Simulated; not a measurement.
Starting geometry of a relaxation: [Hf(OH)3]+ (intended: SMILES [OH][Hf+]([OH])[OH]), bond O6-H7 stretched by 1.4 A.

```xyz
7

Hf     0.0653    -0.2025     0.2696
O      1.5815    -0.2295    -0.7840
H      2.4811    -0.5451    -0.9382
O     -0.3985    -1.0381     1.8520
H     -1.1987    -1.0205     2.3952
O     -1.2903     0.8738    -0.4023
H     -1.2403     2.1616    -2.3922
```
Charge +1, spin multiplicity 1.

Problem. What does the optimisation end at, by B3LYP (VWN5)/def2-TZVP with def2 ECPs, restricted?

Solution. After 13 energy evaluations the energy has fallen by 150.4 kcal/mol and the intended bonds are there. Against the start: Newly counted as bonds: O6–H7 (2.37 → 0.96 Å). The end point (C3v): minimum.

Final geometry:
```xyz
7

Hf     0.2308     0.4935     0.3271
O      1.7152    -0.3121    -0.5047
H      2.3326    -0.8543    -1.0036
O     -0.5915    -0.6264     1.5977
H     -1.0531    -1.3159     2.0829
O     -0.9923     1.2201    -0.9062
H     -1.6417     1.3949    -1.5930
```

Spin–orbit coupling is left out, which matters for heavy atoms. Bonds are judged by distance (1.2 times the sum of covalent radii, 1.32 for bridging hydrogen, 1.5 where pieces are held stiffly; atoms across a flat four-ring of two O, N, S or halogen bridges, and doubly bridged s-block atoms, are not joined).
